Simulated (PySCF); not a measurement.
Species: cis-PdBr2(CNMe)2, C4H6Br2N2Pd (singlet state).
SMILES: `C[N+]#[C-]->[Pd]([Br])([Br])<-[C-]#[N+]C`

Method used: PBE0-D3(BJ)/def2-SVP geometry optimisation, gas phase, def2 core potentials past Kr (PySCF 2.14.0).

Masses are those of the commonest isotopes; rigid-rotor values at the optimised geometry. 

Problem. What are A, B and C (MHz)?

Solution. Ia = 759.84, Ib = 1150.12, Ic = 1903.36 u·Å²; 505379 MHz·u·Å²/I gives A = 665.1, B = 439.4, C = 265.5 MHz.

Problem. What kind of rotor is it?

Solution. An asymmetric top; Ray's κ = -0.130.

Problem. Is it planar, by Δ = Ic − Ia − Ib?

Solution. Not planar: Δ = Ic − Ia − Ib = -6.60 u·Å². For a rigid frame Δ = −2 Σ m c², so Σ m c² = 3.30 u·Å² lies off the ab plane: 3.23 from hydrogen and 0.07 from heavier atoms. The atom farthest from that plane is 0.96 Å away.

Problem. Predict some low-J microwave lines.

Solution. The dipole components are |μa| = 0.02 D, |μb| = 11.66 D, |μc| = 0.00 D. The squared components, which scale the intensities, stand as 0.00 : 1.00 : 0.00 (a : b : c). Some lines, for components of 0.1 D or more:

| type | branch | J(Ka,Kc) | MHz | lower level (cm⁻¹) |
| --- | --- | --- | --- | --- |
| b | Q | 1(1,0) ← 1(0,1) | 400 | 0.024 |
| b | Q | 2(1,1) ← 2(0,2) | 642 | 0.068 |
| b | Q | 2(2,0) ← 2(1,1) | 746 | 0.090 |
| b | R | 1(1,1) ← 0(0,0) | 931 | 0.000 |
| b | R | 2(0,2) ← 1(1,1) | 1115 | 0.031 |
| b | Q | 2(2,1) ← 2(1,2) | 1199 | 0.072 |
| b | R | 2(1,2) ← 1(0,1) | 1462 | 0.024 |
| b | R | 2(2,1) ← 1(1,0) | 2261 | 0.037 |
| b | R | 2(2,0) ← 1(1,1) | 2504 | 0.031 |

Stationary, but not proved a minimum. Constants of a rigid frame at the computed geometry: no zero-point averaging, no centrifugal distortion. A rigid rotor knows nothing of internal rotation, which can split or shift real lines. Quadrupole hyperfine structure (14N, 79Br) is left out.

The PBE0-D3(BJ)/def2-SVP geometry optimisation behind this (15 atoms in its input) took 9.7 min on one thread of Arm Neoverse V2, with a peak memory of 1.3 GiB. The host was shared with other jobs.
